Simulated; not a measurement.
Reactions of Cl3H3SiSn (`[SiH3][Sn]([Cl])([Cl])[Cl]`).

Calculated with an electronic-structure code (gas phase, PBE0-D4/def2-TZVP geometries, no zero-point term in ΔE). CCSD(T)/CBS is the MP2 limit (def2-TZVPP, def2-QZVPP) plus CCSD(T) − MP2 in def2-TZVPP, frozen cores. This one scheme is used for every species. def2 core potentials past Kr. For Sn outer-core shells are correlated without core-valence functions, which leaves a few kJ/mol of doubt a bond. Each species was taken in one conformer, which may not be the lowest. Close contacts that the SMILES don't draw, and that count in the energies: H···Al 2.00 Å in `C[SiH]([AlH2])N[SiH3]`.

Order these by ΔE at CCSD(T)/CBS, lowest first. (Estimate.)
A. `[SiH3][Sn]([Cl])([Cl])[Cl]` + H₂S → `[SH][Sn]([Cl])([Cl])[Cl]` + SiH₄
B. `[SiH3][Sn]([Cl])([Cl])[Cl]` + `CC(C)N` → `CC(C)[NH][Sn]([Cl])([Cl])[Cl]` + SiH₄
C. `[SiH3][Sn]([Cl])([Cl])[Cl]` + `C[SiH](N)[AlH2]` → `C[SiH]([AlH2])N[SiH3]` + `[Cl][SnH]([Cl])[Cl]`
D. `[SiH3][Sn]([Cl])([Cl])[Cl]` + `NC(N)S` → `NC(N)([SiH3])S` + `[Cl][SnH]([Cl])[Cl]`
E. `[SiH3][Sn]([Cl])([Cl])[Cl]` + NH₃ → `[NH2][Sn]([Cl])([Cl])[Cl]` + SiH₄
F. `[SiH3][Sn]([Cl])([Cl])[Cl]` + `CC(=N)O` → `C/C(O)=N\[SiH3]` + `[Cl][SnH]([Cl])[Cl]`

C (-0.29 eV), A (-0.17 eV), F (+0.03 eV), B (+0.28 eV), E (+0.41 eV), D (+0.72 eV).

Largest T1 diagnostic: 0.013, for `C/C(O)=N\[SiH3]`.

Wall times of runs on species here: PBE0-D4/def2-TZVP vibrational analysis (11 runs), 2.9 s to 8.9 min each. They ran on 2 to 4 threads of various AMD EPYC, Arm Neoverse and Intel Xeon processors (where recorded), plus one NVIDIA H100 GPU for one of the runs. Some shared hosts and GPUs; development build.
